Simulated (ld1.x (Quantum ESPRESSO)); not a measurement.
## PBE TM dataset for actinium, fully relativistic all-electron reference.

actinium (Ac), norm-conserving Troullier–Martins (Kleinman–Bylander form), made with ld1.x (Quantum ESPRESSO) 7.5 (PBE, fully relativistic). Core [Xe] 4f14 5d10 6s2, reference 6p6 6d1 7s2 7p0. Waves: 7s (bound): rc 2.90 bohr; 6p (bound): rc 2.80 bohr; 5f channel at 0.35 Ry: rc 2.40 bohr; 6d (bound): rc 3.10 bohr. Local part: the d channel. Core correction: none.

Open shells are filled in proportion to 2j + 1 (rel_dist='average').

Poles of the logarithmic derivatives, all-electron (AE) and pseudo (PS). s: poles at -2.9, 2.0 (AE) and -0.4, 2.4 (PS) Ry. p1/2: poles at -1.7, 2.9 (AE) and -1.7, 2.7 (PS) Ry. p3/2: poles at -1.1, 3.6 (AE) and -1.1, 2.9 (PS) Ry. d3/2: poles at 0.6 (AE) and 0.7 (PS) Ry. d5/2: poles at 0.8 (AE) and 0.7 (PS) Ry. f5/2: poles at 0.2, 3.4 (AE) and 0.2, 3.8 (PS) Ry. f7/2: poles at 0.2, 3.4 (AE) and 0.2, 4.0 (PS) Ry. Test radius 3.34 bohr.

* Cutoffs needed: 15 Ry and 30 Ry (the cutoffs (Ry, on a coarse ladder) from which the occupation-weighted sum of valence levels, in a spherical-Bessel basis at the reference potential, stays within 10 and 1 mRy of its value at 400 Ry)
* Ghost test: ghost state, extra bound levels that the all-electron valence spectrum of the same l lacks: s at -5.8 eV; a true bound ghost makes a file unfit for plane-wave use (spherical-Bessel basis up to 400 Ry, 20 bohr box)
* Largest excitation error: +97 meV (all-electron minus pseudo) for 6p6 6d1 7s0 7p2, out of 7 test configurations

Timing: the calculation behind this took 3 s of wall time on one thread (processor not recorded).
